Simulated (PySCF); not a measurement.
Intended: C₃H₈N, charge -1, singlet, geometry from GFN2-xTB (in this run its highest filled SCF level lies above zero, so its values depend strongly on the basis, on diffuse functions most of all), PySCF with CCSD/STO-3G.

The PySCF input:
```python
from pyscf import gto, scf, cc

mol = gto.M(
    atom='''
N 
C  1 1.552330
C  1 1.433896 2 108.835663
C  1 1.433896 3 109.941179 2 119.120078
H  2 1.142737 2 101.407848 3 -67.974331
H  2 1.142737 5 101.378024 1 104.266240
H  3 1.114079 1 113.752993 4 60.195597
H  3 1.104234 7 107.517584 1 122.727351
H  3 1.091806 8 108.444887 7 -115.862947
H  4 1.114079 1 113.752993 3 -60.195597
H  4 1.091806 10 107.420754 1 120.736121
H  4 1.104234 11 108.444887 10 -115.925720
''',
    basis='sto-3g',
    charge=-1,
    verbose=5,
)

mf = scf.RHF(mol)
mf.kernel()

mycc = cc.CCSD(mf)
mycc.kernel()
print('E(CCSD) = %.10f' % mycc.e_tot)
```

What the program printed (banner, timings and long lists left out):

```
number of NR cGTOs = 28
basis = sto-3g
ecp = {}

******** <class 'pyscf.scf.hf.RHF'> ********
method = RHF
initial guess = minao
damping factor = 0
level_shift factor = 0
DIIS = <class 'pyscf.scf.diis.CDIIS'>
diis_start_cycle = 1
diis_space = 8
diis_damp = 0
SCF conv_tol = 1e-09
SCF conv_tol_grad = None
SCF max_cycles = 50
direct_scf = True
direct_scf_tol = 1e-13
Set gradient conv threshold to 3.16228e-05
Initial guess from minao.
site-packages/pyscf/lib/linalg_helper.py:1407: UserWarning: site-packages/pyscf/scf/addons.py:379: matrix a is not strictly positive definite
  warnings.warn('%s:%s: matrix a is not strictly positive definite' %
Traceback (most recent call last):
  File "site-packages/pyscf/lib/linalg_helper.py", line 1401, in cho_solve
  File "site-packages/scipy/linalg/_basic.py", line 300, in solve
  File "site-packages/scipy/linalg/_basic.py", line 84, in _format_emit_errors_warnings
numpy.linalg.LinAlgError: A singular matrix detected: slice(s) [0] are singular.

During handling of the above exception, another exception occurred:

Traceback (most recent call last):
  File "input.py", line 24, in <module>
  File "<string>", line 2, in kernel
  File "site-packages/pyscf/scf/hf.py", line 2099, in scf
  File "site-packages/pyscf/scf/hf.py", line 127, in kernel
  File "site-packages/pyscf/scf/hf.py", line 2491, in get_init_guess
  File "site-packages/pyscf/scf/hf.py", line 2047, in get_init_guess
  File "site-packages/pyscf/scf/hf.py", line 1948, in init_guess_by_minao
  File "site-packages/pyscf/scf/hf.py", line 483, in init_guess_by_minao
  File "site-packages/pyscf/scf/addons.py", line 379, in project_mo_nr2nr
  File "site-packages/pyscf/lib/linalg_helper.py", line 1409, in cho_solve
  File "site-packages/scipy/linalg/_basic.py", line 300, in solve
  File "site-packages/scipy/linalg/_basic.py", line 84, in _format_emit_errors_warnings
numpy.linalg.LinAlgError: A singular matrix detected: slice(s) [0] are singular.
```

Diagnose this run.

Row 5 names one atom for both the bond and the angle. The program stops before any SCF cycle: `numpy.linalg.LinAlgError: A singular matrix detected: slice(s) [0] are singular.`. Mend: name two different atoms.
```diff
 C  1 1.433896 3 109.941179 2 119.120078
-H  2 1.142737 2 101.407848 3 -67.974331
+H  2 1.142737 1 101.407848 3 -67.974331
 H  2 1.142737 5 101.378024 1 104.266240
```
The mended run converges to -170.58176 Eh.
